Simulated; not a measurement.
`[F][AlH][CH2][SiH2]S` + `C[CH2][AlH][CH3]` → `[CH3][AlH][AlH][F]` + `CCC[SiH2]S`  (redistribution)

Calculated with an electronic-structure code (gas phase, PBE0-D4/def2-TZVP geometries, no zero-point term in ΔE). CCSD(T)/CBS adds triple-zeta CCSD(T) − MP2 to the extrapolated MP2 energy (def2 sets, frozen cores). DFT in def2-TZVPP. B3LYP here is the variant with VWN-RPA as its local correlation; programs differ in this. One conformer a species, not always the lowest. Close contacts that the SMILES don't draw, and that count in the energies: S···Al 2.56 Å in `[F][AlH][CH2][SiH2]S`.

```json
{"level": "PBE-D4", "ΔE (kJ/mol)": "79.8", "difference from CCSD(T)/CBS": "-1.0"}
{"level": "r2SCAN-D4", "ΔE (kJ/mol)": "94.0", "difference from CCSD(T)/CBS": "13.2"}
{"level": "PBE0-D4", "ΔE (kJ/mol)": "80.6", "difference from CCSD(T)/CBS": "-0.2"}
{"level": "B3LYP-D4", "ΔE (kJ/mol)": "80.2", "difference from CCSD(T)/CBS": "-0.6"}
{"level": "ωB97X-V", "ΔE (kJ/mol)": "79.9", "difference from CCSD(T)/CBS": "-0.9"}
{"level": "ωB97M-V", "ΔE (kJ/mol)": "96.5", "difference from CCSD(T)/CBS": "15.7"}
{"level": "B2PLYP", "ΔE (kJ/mol)": "79.0", "difference from CCSD(T)/CBS": "-1.8"}
{"level": "PBE", "ΔE (kJ/mol)": "75.4", "difference from CCSD(T)/CBS": "-5.4"}
{"level": "r2SCAN", "ΔE (kJ/mol)": "93.4", "difference from CCSD(T)/CBS": "12.6"}
{"level": "MP2/def2-TZVPP", "ΔE (kJ/mol)": "90.4", "difference from CCSD(T)/CBS": "9.6"}
{"level": "CCSD/def2-TZVPP", "ΔE (kJ/mol)": "73.7", "difference from CCSD(T)/CBS": "-7.1"}
{"level": "CCSD(T)/def2-TZVPP", "ΔE (kJ/mol)": "77.9", "difference from CCSD(T)/CBS": "-2.9"}
{"level": "HF/def2-QZVPP", "ΔE (kJ/mol)": "55.0", "difference from CCSD(T)/CBS": "-25.8"}
{"level": "MP2/def2-QZVPP", "ΔE (kJ/mol)": "92.0", "difference from CCSD(T)/CBS": "11.2"}
{"level": "HF/CBS(def2)", "ΔE (kJ/mol)": "55.0", "difference from CCSD(T)/CBS": "-25.8"}
{"level": "CCSD/CBS(def2)", "ΔE (kJ/mol)": "76.5", "difference from CCSD(T)/CBS": "-4.3"}
{"level": "CCSD(T)/CBS", "ΔE (kJ/mol)": "80.8", "difference from CCSD(T)/CBS": "0"}
```

Largest T1 diagnostic among the species: 0.012.

The D4 term adds +7.6 kJ/mol with B3LYP and +3.6 kJ/mol with PBE0; it sums over pairs of atoms, weighted by their polarisabilities, and B3LYP, whose exchange is more repulsive, gets the larger term. In def2-TZVPP, CCSD(T) changes the Hartree–Fock value by +22.8 kJ/mol (the triples alone add +4.3 kJ/mol) and MP2 changes it by +35.2 kJ/mol.

CCSD(T)/CBS has its own doubt, a few kJ/mol and more with outer-core shells, so smaller differences from it don't rank the levels.

Wall-clock times of runs on species here (9 to 15 atoms): PBE-D4/def2-TZVPP single point (4 runs), 2 to 3.2 s each on 2 to 4 threads, plus one NVIDIA H100 GPU for one of the runs; B3LYP-D4/def2-TZVPP single point (4 runs), 3.1 to 6 s each on 2 to 4 threads, plus one NVIDIA H100 GPU for one of the runs; MP2/def2-QZVPP single point (4 runs), 4.8 to 22 s each on 2 to 4 threads, plus one NVIDIA H100 GPU for one of the runs; PBE0-D4/def2-TZVP vibrational analysis (2 runs), 2 to 2.3 min each on 2 to 4 threads. They ran on various AMD EPYC, Arm Neoverse and Intel Xeon processors. The hosts and some GPUs were shared, so the times are rough. The program was a development build.
